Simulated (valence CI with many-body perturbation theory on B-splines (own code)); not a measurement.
**Og111+: calculated level list**

Computed by configuration interaction combined with many-body perturbation theory (CI+MBPT): five valence electrons over a frozen Dirac-Fock core [He], radial functions for each j: 11 s, 11 p, 10 d, 8 f, 5 g, 2 h, with the one-electron correlation potential Σ1 (screened to all orders), the two-electron term Σ2, the three-electron term Σ3, Breit, model QED; selected single and double excitations, second order for the rest, scaled by the run's own slope (own B-spline code, finite nucleus).

No measured spectrum was set against this ion. As an estimate, large intervals hold to a few tenths of a per cent, small ones and those within an open d or f shell to about a per cent. Among the levels kept, up to 5000 cm⁻¹ of a level comes from second order outside the variational space, and about a tenth of that is noise between levels of different J, which matters for small intervals. The start configuration was taken from a lighter ion of the sequence.

Levels 1 to 45 of 103, with energies above the lowest level, (2s^2 2p1/2^2 2p3/2) J=3/2. "Leading %" is the weight of the configuration and term that name the level; weights of strongly mixed levels are sums over their largest components and can fall short. In the jj column 3d3/2^4 stands for four electrons in 3d with j = 3/2. Lifetimes count E1, E2, E3, M1 and M2 decay at the calculated energies, and are blank where another channel may lead or the interval is too uncertain; long ones can be off by a factor of two.

```tsv
No.	Configuration	Term	J	E (Ry)	Leading %	Leading jj	g	Lifetime
1	2s2 2p3	2P°	3/2	0.0	50	2s^2 2p1/2^2 2p3/2 (100 %)	1.240	
2	2s2 2p3	4S°	3/2	1113.1	56	2s^2 2p1/2 2p3/2^2 (100 %)	1.385	40.0 fs
3	2s2 2p3	2D°	5/2	1113.6	100	2s^2 2p1/2 2p3/2^2 (100 %)	1.090	184 fs
4	2s2 2p3	2P°	1/2	1123.0	100	2s^2 2p1/2 2p3/2^2 (100 %)	0.500	73.9 fs
5	2s 2p4	4P	5/2	1150.9	67	2s 2p1/2^2 2p3/2^2 (100 %)	1.361	1.70 fs
6	2s 2p4	2S	1/2	1167.3	66	2s 2p1/2^2 2p3/2^2 (100 %)	1.851	528 as
7	2s 2p4	2P	3/2	1167.7	55	2s 2p1/2^2 2p3/2^2 (100 %)	1.116	270 as
8	2s2 2p2 3s	4P	1/2	1505.3	45	2s^2 2p1/2^2 3s (100 %)	1.940	345 as
9	2s2 2p2 3p	2P°	1/2	1517.2	48	2s^2 2p1/2^2 3p1/2 (100 %)	0.598	23.9 fs
10	2s2 2p2 3p	2P°	3/2	1845.2	37	2s^2 2p1/2^2 3p3/2 (100 %)	1.292	3.11 fs
11	2s2 2p2 3d	2D	3/2	1856.3	44	2s^2 2p1/2^2 3d3/2 (100 %)	0.756	511 as
12	2s2 2p2 3d	2D	5/2	1916.9	38	2s^2 2p1/2^2 3d5/2 (100 %)	1.162	98.2 as
13	2s2 2p3	2P°	3/2	2245.4	50	2s^2 2p3/2^3 (99 %)	1.235	10.4 fs
14	2s 2p4	4P	3/2	2272.8	88	2s 2p1/2 2p3/2^3 (100 %)	1.548	537 as
15	2s 2p4	2D	5/2	2274.8	67	2s 2p1/2 2p3/2^3 (100 %)	1.209	544 as
16	2s 2p4	2D	3/2	2287.4	59	2s 2p1/2 2p3/2^3 (100 %)	0.909	229 as
17	2s 2p4	2P	1/2	2287.8	66	2s 2p1/2 2p3/2^3 (100 %)	1.286	227 as
18	2p5	2P°	3/2	2331.1	99	2p1/2^2 2p3/2^3 (99 %)	1.238	184 as
19	2s2 2p2 4s	4P	1/2	2366.3	45	2s^2 2p1/2^2 4s (100 %)	1.969	534 as
20	2s2 2p2 4p	2P°	1/2	2370.5	48	2s^2 2p1/2^2 4p1/2 (100 %)	0.630	825 as
21	2s2 2p2 4p	2P°	3/2	2504.9	37	2s^2 2p1/2^2 4p3/2 (100 %)	1.311	3.91 fs
22	2s2 2p2 4d	2D	3/2	2509.3	44	2s^2 2p1/2^2 4d3/2 (100 %)	0.775	768 as
23	2s2 2p2 4d	2D	5/2	2535.3	38	2s^2 2p1/2^2 4d5/2 (100 %)	1.179	224 as
24	2s2 2p2 4f	2F°	5/2	2536.7	43	2s^2 2p1/2^2 4f5/2 (100 %)	0.835	417 as
25	2s2 2p2 4f	2F°	7/2	2548.3	39	2s^2 2p1/2^2 4f7/2 (100 %)	1.122	440 as
26	2s2 2p2 3s	4P	3/2	2623.3	88	2s^2 2p1/2 2p3/2 3s (100 %)	1.603	605 as
27	2s2 2p2 3s	2D	5/2	2623.6	66	2s^2 2p1/2 2p3/2 3s (100 %)	1.231	546 as
28	2s2 2p2 3s	2P	1/2	2624.7	67	2s^2 2p1/2 2p3/2 3s (100 %)	1.248	262 as
29	2s2 2p2 3s	2D	3/2	2625.1	64	2s^2 2p1/2 2p3/2 3s (100 %)	0.868	274 as
30	2s2 2p2 3p	4D°	3/2	2633.9	51	2s^2 2p1/2 2p3/2 3p1/2 (100 %)	1.055	22.8 fs
31	2s2 2p2 3p	4P°	1/2	2633.9	50	2s^2 2p1/2 2p3/2 3p1/2 (100 %)	1.693	21.2 fs
32	2s2 2p2 3p	2F°	5/2	2633.9	51	2s^2 2p1/2 2p3/2 3p1/2 (100 %)	0.964	26.5 fs
33	2s2 2p2 3p	2P°	3/2	2644.6	42	2s^2 2p1/2 2p3/2 3p1/2 (96 %)	1.237	6.00 fs
34	2s 2p3 3s	4P°	5/2	2656.0	50	2s 2p1/2^2 2p3/2 3s (100 %)	1.502	680 as
35	2s 2p3 3s	2P°	3/2	2661.5	34	2s 2p1/2^2 2p3/2 3s (98 %)	1.336	282 as
36	2s 2p3 3p	2D	5/2	2668.4	28	2s 2p1/2^2 2p3/2 3p1/2 (100 %)	1.235	189 as
37	2s 2p3 3p	4P	3/2	2669.4	30	2s 2p1/2^2 2p3/2 3p1/2 (100 %)	1.556	460 as
38	2s 2p3 3s	2P°	1/2	2671.0	44	2s 2p1/2^2 2p3/2 3s (100 %)	0.797	170 as
39	2s 2p3 3s	2P°	3/2	2673.7	42	2s 2p1/2^2 2p3/2 3s (98 %)	1.315	275 as
40	2s 2p3 3p	2P	1/2	2682.2	37	2s 2p1/2^2 2p3/2 3p1/2 (100 %)	1.242	129 as
41	2s 2p3 3p	2D	3/2	2682.3	37	2s 2p1/2^2 2p3/2 3p1/2 (100 %)	0.917	178 as
42	2s2 2p2 5s	4P	1/2	2740.9	45	2s^2 2p1/2^2 5s (100 %)	1.982	941 as
43	2s2 2p2 5p	2P°	1/2	2742.9	48	2s^2 2p1/2^2 5p1/2 (100 %)	0.644	1.14 fs
44	2s2 2p2 5p	2P°	3/2	2809.9	37	2s^2 2p1/2^2 5p3/2 (100 %)	1.319	5.07 fs
45	2s2 2p2 5d	2D	3/2	2811.7	44	2s^2 2p1/2^2 5d3/2 (100 %)	0.784	1.26 fs
```

The ionisation energy to 2s2 2p2 3P_0 of the next ion comes out as 45453 eV. All 103 levels together are meant to be complete up to 3072.8 Ry.

Time and hardware: the calculation behind this took 81 s of wall time on one thread of Arm Neoverse V1. The host was shared with other jobs, which can slow a run.
